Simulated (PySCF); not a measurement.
Ground-state electric properties of a mixed set of molecules.

All values: PBE0/def2-SVPD (PySCF) at GFN2-xTB geometries, gas phase, one conformer each. Core orbitals are frozen in the response; Δα² is half the sum of the squared differences of the principal polarisabilities.

(1) Rank by HOMO energy, lowest first.
A. `C[SiH2][Si@@H](P)C(F)(F)F`
B. `C#CP(C)C(C)=O`
C. `C#CC#CC[Si@@H]1C[C@H]1F`
D. `N[SiH2]CCF`

(2) Rank by polarisability anisotropy Δα, lowest first.
A. `[CH3:1][SiH:2]([CH3:3])[SiH2:4][PH2:5]` with C1–Si2–Si4–P5 98°, Si2–Si4–P5–H 46° and -46°
B. `[NH2:1][SiH2:2][CH2:3][CH2:4][F:5]` with H–N1–Si2–C3 -48° and 175°, N1–Si2–C3–C4 -175°, Si2–C3–C4–F5 -60°
C. `CO[Si](C)(C)C`
D. `[CH:1]#[C:2][C:3]#[C:4][CH2:5][Si@@H:6]1[CH2:7][C@H:8]1[F:9]` with C4–C5–Si6–C7 26°
E. `[CH:1]#[C:2][P:3]([CH3:4])[C:5]([CH3:6])=[O:7]` with C2–P3–C5–C6 53°
F. `[OH:1][SiH2:2]/[C:3](=[CH:4]\[F:5])[CH2:6][CH2:7][F:8]` with H–O1–Si2–C3 52°, O1–Si2–C3–C4 111°, Si2–C3–C6–C7 79°, C3–C6–C7–F8 -73°

(3) Rank by HOMO–LUMO gap, highest first.
A. `C[SiH2][Si@@H](P)C(F)(F)F`
B. `O=C(C)P(C)C#C`
C. `CO[Si](C)(C)C`
D. `O=C[C@@H]1C=COC1=O`
E. `C(CF)[SiH2]N`
F. `O[SiH2]/C(=C\F)CCF`

## Answers

(1) A (-7.73 eV), D (-7.39 eV), C (-7.00 eV), B (-6.74 eV).

(2) C (0.76 Å³), B (1.81 Å³), F (3.05 Å³), E (4.74 Å³), A (5.81 Å³), D (12.33 Å³).

(3) C (8.13 eV), E (7.73 eV), F (7.05 eV), A (6.81 eV), D (6.20 eV), B (5.67 eV).

All values together:

```json
{"SMILES": "C#CC#CC[Si@@H]1C[C@H]1F", "formula": "C7H7FSi", "μ (D)": "2.16", "HOMO (eV)": "-7.00", "LUMO (eV)": "-0.76", "α (Å³)": "16.83", "Δα (Å³)": "12.33", "electrons": "72", "α per electron (Å³)": "0.234"}
{"SMILES": "C[SiH](C)[SiH2]P", "formula": "C2H11PSi2", "μ (D)": "1.72", "HOMO (eV)": "-7.03", "LUMO (eV)": "-0.20", "α (Å³)": "16.57", "Δα (Å³)": "5.81", "electrons": "66", "α per electron (Å³)": "0.251"}
{"SMILES": "C#CP(C)C(C)=O", "formula": "C5H7OP", "μ (D)": "2.01", "HOMO (eV)": "-6.74", "LUMO (eV)": "-1.07", "α (Å³)": "12.95", "Δα (Å³)": "4.74", "electrons": "60", "α per electron (Å³)": "0.216"}
{"SMILES": "CO[Si](C)(C)C", "formula": "C4H12OSi", "μ (D)": "1.00", "HOMO (eV)": "-7.64", "LUMO (eV)": "0.49", "α (Å³)": "11.67", "Δα (Å³)": "0.76", "electrons": "58", "α per electron (Å³)": "0.201"}
{"SMILES": "O=C[C@@H]1C=COC1=O", "formula": "C5H4O3", "μ (D)": "3.13", "HOMO (eV)": "-7.71", "LUMO (eV)": "-1.51", "α (Å³)": "9.30", "Δα (Å³)": "3.26", "electrons": "58", "α per electron (Å³)": "0.160"}
{"SMILES": "O[SiH2]/C(=C\\F)CCF", "formula": "C4H8F2OSi", "μ (D)": "3.74", "HOMO (eV)": "-7.67", "LUMO (eV)": "-0.62", "α (Å³)": "11.68", "Δα (Å³)": "3.05", "electrons": "72", "α per electron (Å³)": "0.162"}
{"SMILES": "C[SiH2][Si@@H](P)C(F)(F)F", "formula": "C2H8F3PSi2", "μ (D)": "3.81", "HOMO (eV)": "-7.73", "LUMO (eV)": "-0.92", "α (Å³)": "16.66", "Δα (Å³)": "4.92", "electrons": "90", "α per electron (Å³)": "0.185"}
{"SMILES": "NCC[SiH2]F", "formula": "C2H8FNSi", "μ (D)": "2.07", "HOMO (eV)": "-6.97", "LUMO (eV)": "0.12", "α (Å³)": "8.82", "Δα (Å³)": "1.70", "electrons": "50", "α per electron (Å³)": "0.176"}
{"SMILES": "N[SiH2]CCF", "formula": "C2H8FNSi", "μ (D)": "1.89", "HOMO (eV)": "-7.39", "LUMO (eV)": "0.34", "α (Å³)": "9.01", "Δα (Å³)": "1.81", "electrons": "50", "α per electron (Å³)": "0.180"}
```

Conformers: `[CH:1]#[C:2][C:3]#[C:4][CH2:5][Si@@H:6]1[CH2:7][C@H:8]1[F:9]` with C4–C5–Si6–C7 26°; `[CH3:1][SiH:2]([CH3:3])[SiH2:4][PH2:5]` with C1–Si2–Si4–P5 98°, Si2–Si4–P5–H 46° and -46°; `[CH:1]#[C:2][P:3]([CH3:4])[C:5]([CH3:6])=[O:7]` with C2–P3–C5–C6 53°; `[O:1]=[CH:2][C@@H:3]1[CH:4]=[CH:5][O:6][C:7]1=[O:8]` with O1–C2–C3–C4 -5°; `[OH:1][SiH2:2]/[C:3](=[CH:4]\[F:5])[CH2:6][CH2:7][F:8]` with H–O1–Si2–C3 52°, O1–Si2–C3–C4 111°, Si2–C3–C6–C7 79°, C3–C6–C7–F8 -73°; `[CH3:1][SiH2:2][Si@@H:3]([PH2:4])[C:5]([F:6])([F:7])[F:8]` with C1–Si2–Si3–P4 65°, Si2–Si3–P4–H -51° and 42°; `[NH2:1][CH2:2][CH2:3][SiH2:4][F:5]` with H–N1–C2–C3 62° and -56°, N1–C2–C3–Si4 -60°, C2–C3–Si4–F5 72°; `[NH2:1][SiH2:2][CH2:3][CH2:4][F:5]` with H–N1–Si2–C3 -48° and 175°, N1–Si2–C3–C4 -175°, Si2–C3–C4–F5 -60°.

Task: How closely does the mean polarisability follow the number of electrons in this set?

Result: The correlation coefficient is 0.78; α per electron runs from 0.160 to 0.251 Å³.

Run times: 9 timed runs behind this (TDDFT PBE0/def2-SVPD; inputs of 12 to 18 atoms) took 18 s to 2.2 min of wall time each (median 67 s), on one thread of various AMD EPYC, Arm Neoverse and Intel Xeon processors (where recorded). Some hosts were shared, so the times are rough.
